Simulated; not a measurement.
Valence configurations of Rn+. All-electron calculation, scalar-relativistic Kohn-Sham, PBE, spin-unpolarised, spherical densities, finite nucleus; Fermi nuclear charge, rms radius 5.6915 fm. Program: a radial shooting solver on a logarithmic mesh with Libxc functionals. Energies are relative to [Hg] 6p5; eigenvalues in eV.

valence                     E (eV)    e(4f)    e(5d)    e(6p)    e(6s)
[Hg] 6p5                     0.000  -226.14  -55.647  -15.949  -30.748
[Xe] 4f13 5d10 6s2 6p6      220.71  -248.74  -62.888  -17.339  -33.207
[Xe] 4f14 5d9 6s2 6p6       41.514  -233.21  -60.586  -17.215  -32.888
[Xe] 4f13.5 5d10 6s2 6p5.5  107.71  -237.37  -59.247  -16.647  -31.982
[Xe] 4f14 5d9.5 6s2 6p5.5   20.298  -229.67  -58.125  -16.587  -31.828

NIST lists [Hg] 6p5 as the ground configuration; this level of theory agrees among the configurations tried. The energies are those of spherical spin-averaged densities, not of single terms.

Run times: 5 timed runs behind this needed 0.14 s of wall time each, on one thread (processor not recorded).
